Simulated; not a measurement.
Species: neutral lawrencium. Configuration: [Rn] 5f14 7s2 7p1.

Calculated with a radial shooting solver on a logarithmic mesh with Libxc functionals: scalar-relativistic Kohn-Sham, BLYP, spin-unpolarised, spherical densities, point nucleus.

Energy parts (eV):
| part | energy |
|---|---|
| total | -1021806.64 |
| kinetic | 1280438.07 |
| electron-nucleus | -2659449.50 |
| Hartree | 373098.82 |
| exchange-correlation | -15894.04 |

Orbitals (lengths in bohr, moments of r in powers of bohr; r(90%) holds 90 % of the orbital's charge):
orbital  occ.  eigenvalue (eV)  r(90%)       <r^4>
1s          2        -154365.3  0.0214   1.031e-07
2s          2        -30205.07  0.0751  0.00001329
2p          6        -23831.81  0.0761  0.00001403
3s          2        -7890.162   0.182   0.0004691
3p          6        -6167.773   0.196   0.0006259
3d         10        -4949.562   0.186   0.0004930
4s          2        -2138.197   0.379    0.008991
4p          6        -1579.643   0.420     0.01351
4d         10        -1115.375   0.444     0.01651
4f         14        -654.9854   0.443     0.01620
5s          2        -502.1899   0.752      0.1417
5p          6        -321.6265   0.866      0.2480
5d         10        -160.2997    1.02      0.4692
5f         14         -14.0427    1.58       3.116
6s          2         -73.4659    1.66       3.379
6p          6         -32.1512    2.19       10.02
6d          0          -2.8712    4.66       219.0
7s          2          -6.5049    4.86       240.7
7p          1          -1.7534    8.05        1817

The highest occupied level is 7p at -1.753 eV. The configuration is held as typed, so some empty levels lie below it. Summed over all electrons, <r^2> = 104.7 bohr^2, which gives a Langevin (diamagnetic) susceptibility term of -82.9 x 10^-6 cm^3/mol. For comparison, the ionisation energy in NIST's Atomic Spectra Database is 4.96 eV (measured). In exact Kohn-Sham theory the highest level is minus the ionisation energy, but local and semilocal functionals leave it too shallow, through self-interaction and a potential that decays too fast; potentials with the right tail come closer. The density falls to 0.001 e/bohr^3 at r = 5.25 bohr.

Beside tabulated values, note that spin-unpolarised runs miss the spin-polarisation part of the exchange energy of open shells, and scalar-relativistic runs lack spin-orbit coupling.

The calculation behind this took 0.3 s on one thread (processor not recorded).
